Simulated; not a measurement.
Results of a calculation; reference values are marked as such.
Problem. All-electron atom: At LXXXI in [He] 2s2 2p1. Level of theory: Dirac Kohn-Sham, BLYP, spin-unpolarised, spherical densities, point nucleus; open shells fill j = l - 1/2 first (a radial shooting solver on a logarithmic mesh with Libxc functionals). Some entries of the table are withheld. Estimate them.

orbital,occ.,eigenvalue (hartree),<1/r> (bohr^-1)
1s1/2,2,(1),(2)
2s1/2,2,(3),27.82
2p1/2,1,(4),(5)
2p3/2,0,(6),(7)

Solution. 
(1) 1s1/2 eigenvalue (hartree): -3896.845
(2) 1s1/2 <1/r> (bohr^-1): 107.7
(3) 2s1/2 eigenvalue (hartree): -964.8404
(4) 2p1/2 eigenvalue (hartree): -952.6848
(5) 2p1/2 <1/r> (bohr^-1): 27.65
(6) 2p3/2 eigenvalue (hartree): -847.7800
(7) 2p3/2 <1/r> (bohr^-1): 21.66

Cost: the run behind this needed 0.04 s of wall time on one thread (processor not recorded).
